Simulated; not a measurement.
Effect of the nuclear size on the bohrium ion Bh+, [Rn] 5f14 6d4 7s2. Method: Dirac Kohn-Sham, PBE, spin-unpolarised, spherical densities, finite nucleus; open shells fill j = l - 1/2 first; Fermi nuclear charge, rms radius 5.97 fm; computed with a radial shooting solver on a logarithmic mesh with Libxc functionals. The rms radius is varied about that value; shifts are against it.

| rms radius (fm) | total energy shift (eV) | density at nucleus (e/bohr^3) | 1s1/2 shift (meV) | 2s1/2 shift (meV) | 6s1/2 shift (meV) | 6p1/2 shift (meV) | 7s1/2 shift (meV) | 6d3/2 shift (meV) | 7p1/2 (empty) shift (meV) |
|---|---|---|---|---|---|---|---|---|---|
| 4.8563 | -564 | 2.661e+07 | -206000 | -41300 | -173 | -11.8 | -17.6 | 9.68 | 1.98 |
| 5.7881 | -94.9 | 2.303e+07 | -34700 | -6950 | -29.0 | -2.01 | -2.96 | 1.63 | 0.332 |
| 5.9733 | 0 | 2.244e+07 | 0.000 | 0.000 | 0.000 | 0.000 | 0.000 | 0.000 | 0.000 |
| 6.4273 | 235 | 2.113e+07 | 85800 | 17200 | 71.8 | 5.00 | 7.33 | -4.03 | -0.819 |
| 6.6543 | 354 | 2.053e+07 | 129000 | 25800 | 108 | 7.54 | 11.0 | -6.07 | -1.23 |

Slopes of the eigenvalues against <r^2> in GHz/fm^2, as finite differences over the two radii next to the reference (eigenvalue slopes, not the field-shift constants of lines): 1s1/2 3730000, 2s1/2 747000, 6s1/2 3120, 6p1/2 217, 7s1/2 319, 6d3/2 -175, 7p1/2 (empty) -35.7.

Time and hardware: 5 timed runs behind this needed 0.34 to 0.4 s of wall time each (median 0.37 s), on one thread (processor not recorded).
